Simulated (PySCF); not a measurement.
**Spinor energies of Ac⁵⁸⁺ (actinium, charge +58)**

Start: [Ar] 3d10 4s2 4p1; 4p3/2 filled at m_j = +3/2. Calculated with PySCF 2.14 in an even-tempered Gaussian basis (16 s from 9.9 bohr⁻², ratio 2.8; 13 p from 13 bohr⁻², ratio 2.8; 8 d from 23 bohr⁻², ratio 2.8; 4 f from 52 bohr⁻², ratio 3): generalised Hartree-Fock with the X2C-1e Hamiltonian and a Gaussian nucleus; one run each with spin-orbit coupling (SO) screened by Boettger's factors, then bare. This is a chosen level, not necessarily the ground level.

```
spinor shell  electrons  ε, screened SO (eV)  ε, bare SO (eV)  weight of nominal j (bare SO)  rms radius, bare SO (bohr)
       1s1/2          2            -110814.8        -110811.5                          1.000                      0.0161
       2s1/2          2             -23382.9         -23381.9                          1.000                      0.0649
       2p1/2          2             -22636.0         -22707.8                          1.000                      0.0543
       2p3/2          4             -19370.8         -19351.9                          1.000                      0.0637
       3s1/2          2              -8271.6          -8271.4                          1.000                       0.164
       3p1/2          2              -7943.4          -7960.3                          1.000                       0.155
       3p3/2          4              -7156.4          -7151.8                          1.000                       0.172
       3d3/2          4              -6658.9          -6672.0                          1.000                       0.148
       3d5/2          6              -6495.0          -6487.0                          1.000                       0.153
       4s1/2          2              -3998.3          -3998.2                          1.000                       0.338
       4p3/2          1              -3621.4          -3619.9                          1.000                       0.342
```

```
   quantity   screened SO       bare SO
E (hartree)  -22979.88350  -22983.37014
        M_J           3/2           3/2
       ⟨J²⟩         3.750         3.750
       ⟨L²⟩         2.136         2.145
       ⟨S²⟩         0.886         0.895
```

Each row is a mean over spinors that exchange with the open shell spreads, by up to 16.821 eV (4s1/2).

Breit and QED terms are absent; they matter most for the inner s and p1/2 levels.

Densities and radii are taken from the X2C orbitals without a picture-change correction, which distorts them close to the nucleus.
